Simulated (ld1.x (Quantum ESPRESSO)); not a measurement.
## Logarithmic derivatives: tungsten (W), ultrasoft

* Element: W (Z = 74)
* Generator: ld1.x (Quantum ESPRESSO) 7.5
* Type: ultrasoft
* Functional: PBE
* Relativity: scalar-relativistic
* Frozen core: [Kr] 4d10 4f14
* Valence charge: 14
* Reference configuration: 5s2 5p6 5d4 6s1 6p0 (charge +1)
* Partial waves: 5s (bound): rcut 1.50, rcutus 1.60 bohr; 6s (bound): rcut 1.50, rcutus 1.60 bohr; 5p (bound): rcut 1.60, rcutus 2.00 bohr; 6p (bound, empty): rcut 1.60, rcutus 2.00 bohr; 5d (bound): rcut 1.95, rcutus 2.10 bohr; 5d channel at -0.35 Ry: rcut 1.95, rcutus 2.10 bohr; 5f channel at 0.4 Ry: rcut 1.40, rcutus 1.90 bohr
* Local potential: all-electron potential smoothed inside 1.45 bohr (lloc = -1)
* Core correction: Bessel-smoothed model core inside 1.60 bohr
* Augmentation charge: PSQ, radius 1.00 bohr

The phase is arctan(r·u′/u) with u = r·R(r), unwrapped; energies in Ry, scanned from -8 to 5 Ry. A pole is an energy at which the radial function vanishes at the test radius. The pseudo phase is shifted by a multiple of π to meet the all-electron one at the reference energy, and phase errors are pseudo minus all-electron; the curves can meet again beyond the range given. Levels narrower than the energy grid can be missing from the lists of poles.

```
channel  radius (bohr)  reference energy (Ry)  poles, all-electron  poles, pseudo  unbroken range about the reference energy with phases within 0.05 rad  phase error 1 Ry above the reference energy (rad)
      s           2.29                  -0.90          -6.27, 3.71    -6.27, 2.96                                                              below 3.1                                             -0.008
      p           2.29                  -0.50                -3.45          -3.46                                                        the whole range                                             -0.004
      d           2.29                  -0.86                 0.27           0.27                                                              below 3.3                                             -0.000
      f           2.29                   0.40          -2.96, 4.56           4.08                                                            -2.9 to 1.6                                             -0.025
```

The ghost test of this file was not conclusive. Its overlap operator is not positive definite in a basis up to 400 Ry (lowest eigenvalue p -0.11), so the file is unfit for use: the generalised eigenproblem breaks down once the basis is large enough, and its test numbers describe a broken file.

Phases in the f channel:

| E (Ry) | all-electron | pseudo |
| --- | --- | --- |
| -8.00 | 1.421 | -1.720 |
| -7.76 | 1.418 | -1.723 |
| -7.52 | 1.416 | -1.725 |
| -7.28 | 1.414 | -1.727 |
| -7.04 | 1.411 | -1.730 |
| -6.80 | 1.409 | -1.732 |
| -6.56 | 1.406 | -1.735 |
| -6.32 | 1.403 | -1.738 |
| -6.08 | 1.400 | -1.740 |
| -5.84 | 1.397 | -1.744 |
| -5.60 | 1.393 | -1.747 |
| -5.36 | 1.389 | -1.750 |
| -5.12 | 1.385 | -1.754 |
| -4.88 | 1.381 | -1.758 |
| -4.64 | 1.377 | -1.762 |
| -4.40 | 1.372 | -1.766 |
| -4.16 | 1.366 | -1.771 |
| -3.92 | 1.360 | -1.776 |
| -3.68 | 1.352 | -1.782 |
| -3.44 | 1.341 | -1.788 |
| -3.20 | 1.319 | -1.794 |
| -2.96 | -1.665 | -1.801 |
| -2.72 | -1.788 | -1.809 |
| -2.48 | -1.806 | -1.817 |
| -2.24 | -1.819 | -1.827 |
| -2.00 | -1.831 | -1.837 |
| -1.76 | -1.844 | -1.849 |
| -1.52 | -1.858 | -1.862 |
| -1.28 | -1.874 | -1.877 |
| -1.04 | -1.893 | -1.895 |
| -0.80 | -1.914 | -1.916 |
| -0.56 | -1.939 | -1.941 |
| -0.32 | -1.970 | -1.971 |
| -0.08 | -2.007 | -2.008 |
| 0.16 | -2.056 | -2.056 |
| 0.40 | -2.119 | -2.119 |
| 0.64 | -2.205 | -2.205 |
| 0.88 | -2.329 | -2.330 |
| 1.12 | -2.512 | -2.520 |
| 1.36 | -2.790 | -2.812 |
| 1.60 | -3.177 | -3.223 |
| 1.84 | -3.595 | -3.658 |
| 2.08 | -3.929 | -3.992 |
| 2.32 | -4.155 | -4.212 |
| 2.56 | -4.306 | -4.357 |
| 2.80 | -4.409 | -4.457 |
| 3.04 | -4.484 | -4.530 |
| 3.28 | -4.541 | -4.586 |
| 3.52 | -4.586 | -4.631 |
| 3.76 | -4.623 | -4.669 |
| 4.00 | -4.654 | -4.702 |
| 4.24 | -4.681 | -4.732 |
| 4.48 | -4.705 | -4.761 |
| 4.72 | -4.727 | -4.788 |
| 4.96 | -4.748 | -4.817 |

The calculation behind this needed 2.5 s of wall time on one thread (processor not recorded).
